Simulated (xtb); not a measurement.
C4H6F2O2 (SMILES C=COC(F)(F)CO), singlet, at a GFN2-xTB geometry.

Input for xtb:
```
$ xtb mol.xyz --gfn 2 --json

# file mol.xyz
14

C     -1.98524867     0.92501571     1.04731077
C     -1.20006666     1.45180380     0.12826779
O     -0.21647139     0.85538765    -0.62868302
C      0.15603679    -0.44442100    -0.42765436
F      0.88313980    -0.78118462    -1.51504011
F     -0.91014782    -1.29301426    -0.44033908
C      0.98330795    -0.67006602     0.84831123
O      2.08545721     0.18356411     0.89343668
H     -2.71162513     1.54904888     1.53284278
H     -1.97073075    -0.11090471     1.33325363
H     -1.25177725     2.49055991    -0.16406339
H      0.32242654    -0.52987052     1.71565441
H      1.36297848    -1.69400495     0.84097663
H      1.81573708     1.07735240     0.64430653
```

**Question.** What does this run give for the total energy, partial charges in atom order, dipole moment, HOMO-LUMO gap?

**Answer.** 
| Property | Value |
|---|---|
| total energy | -29.1895 Eh |
| partial charges in atom order | C1 -0.12, C2 0.10, O3 -0.27, C4 0.45, F5 -0.21, F6 -0.23, C7 0.06, O8 -0.41, H9 0.07, H10 0.07, H11 0.07, H12 0.05, H13 0.09, H14 0.31 |
| dipole moment | 3.55 D |
| HOMO-LUMO gap | 5.30 eV |
